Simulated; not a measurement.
The same path of C₂H₇FSSi₂ (13 atoms, charge 0, multiplicity 1) was run twice with different band settings. Made: C4–H13.

Theory: RKS PBE0-D4/6-31G*.

Relaxed end points:

```xyz
13
Properties=species:S:1:pos:R:3
C -1.833 -1.223 -0.406
Si -0.025 -1.112 0.026
F 0.162 -1.154 1.635
C 0.690 0.531 -0.569
Si 1.422 1.786 0.646
S 0.629 0.800 -2.181
H -2.265 -2.173 -0.073
H -2.396 -0.408 0.063
H -1.959 -1.147 -1.491
H 0.784 -2.215 -0.555
H 0.373 2.149 1.640
H 1.885 2.990 -0.090
H 2.553 1.141 1.369
```

```xyz
13
Properties=species:S:1:pos:R:3
C -1.728 -1.127 -0.460
Si 0.013 -1.067 0.186
F -0.010 -1.038 1.810
C 0.841 0.521 -0.409
Si 0.765 2.032 0.702
S 0.965 0.567 -2.118
H -2.255 -2.014 -0.093
H -2.287 -0.241 -0.142
H -1.718 -1.152 -1.553
H 0.856 -2.217 -0.224
H 1.242 1.754 2.089
H 1.446 3.235 0.138
H 1.891 0.711 0.089
```

Common settings: movable images 7; climbing image yes; spring 5.0 eV/Å²; optimiser quadratic models (default); start path through a guess of the saddle point; iteration limit 60; end points relaxed.

| run | force threshold |
| --- | --- |
| 1 | 0.05 eV/Å |
| 2 | 0.5 eV/Å |

Q: What does each run give, and how far can it be trusted?

A: Run 1: converged after 13 iterations, highest image 1.663 eV above the first end. A vibrational analysis at the climbing image gives one clearly imaginary mode, 590i cm⁻¹: a first-order saddle point.
Run 2: converged after 7 iterations, highest image 1.635 eV above the first end. The threshold of 0.5 eV/Å is loose, so the images may lie well off the minimum-energy path. The order of the stationary point at the top wasn't checked.

Wall times: PBE0-D4/6-31G* relaxation (2 runs, 13 atoms), 23 to 29 s each; PBE0-D4/6-31G* vibrational analysis, 95 s; PBE0-D4/6-31G* path search (2 runs, 13 atoms), 96 s to 2.7 min each. They ran on 2 threads of AMD EPYC 9R45 (Zen 5). Launch command: `dft run input.yaml --threads 2 --pin off --max-ram 3072MiB --backend cpu --events-out ev --progress --plain --runs-dir out`. Each time covers all that its run computed. The hosts were shared, so the times are rough. The program was a development build.
